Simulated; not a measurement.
Results of a calculation; reference values are marked as such.
Species: the fermium ion Fm33+. Configuration: [Kr] 4d10 4f14 5s2 5p5. Level of theory: non-relativistic Kohn-Sham, LDA (Slater exchange, Perdew-Wang correlation), spin-unpolarised, spherical densities, point nucleus; relativity is left out, which matters for an element this heavy (a radial shooting solver on a logarithmic mesh with Libxc functionals).

Radial electron density D(r) = 4 pi r^2 rho(r):

r (bohr),D(r) (e/bohr)
0.0008425,5.451
0.001097,8.784
0.001429,13.94
0.001845,21.40
0.002403,32.47
0.003129,47.64
0.004042,66.31
0.005263,88.33
0.006853,109.8
0.008852,125.0
0.01153,130.4
0.01501,125.8
0.01939,121.6
0.02525,132.5
0.03287,161.8
0.04246,186.1
0.05529,180.9
0.072,162.4
0.093,172.1
0.1211,185.7
0.1577,150.5
0.2037,124.7
0.2652,138.6
0.3454,106.3
0.4461,49.53
0.5809,25.86
0.7564,11.79
0.9771,2.091
1.272,0.08982
1.657,0.0006948

D(r) has 4 maxima, at r = 0.0114, 0.0464, 0.116, 0.270 bohr, and minima at 0.0191, 0.0761, 0.202 bohr, inside which lie 1.89, 11.38, 31.43 electrons.

Timing: the run behind this took 0.1 s of wall time on one thread (processor not recorded).
